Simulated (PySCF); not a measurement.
```xyz
11

C     -1.9684    -0.0196    -0.3135
C     -0.7707     0.1945     0.2341
N      0.4346     0.2832    -0.4222
C      1.6429    -0.0926     0.2692
H     -2.0913    -0.2032    -1.3755
H     -2.8590     0.0117     0.2972
H     -0.6886     0.3678     1.3049
H      0.4005    -0.0032    -1.3886
H      1.6800     0.4175     1.2344
H      2.5120     0.2303    -0.3063
H      1.7304    -1.1726     0.4544
```

Charge 0, multiplicity 1.

**Question.** Give the Mulliken and meta-Löwdin atomic charges from PBE0-D4/def2-TZVP run with PySCF 2.14.0.

**Answer.** 
| atom | Mulliken (e) | meta-Löwdin (e) |
|---|---|---|
| C1 | -0.37 | -0.39 |
| C2 | -0.01 | -0.01 |
| N3 | -0.27 | -0.29 |
| C4 | -0.28 | -0.24 |
| H5 | 0.11 | 0.11 |
| H6 | 0.12 | 0.13 |
| H7 | 0.10 | 0.12 |
| H8 | 0.21 | 0.23 |
| H9 | 0.13 | 0.12 |
| H10 | 0.13 | 0.12 |
| H11 | 0.12 | 0.10 |
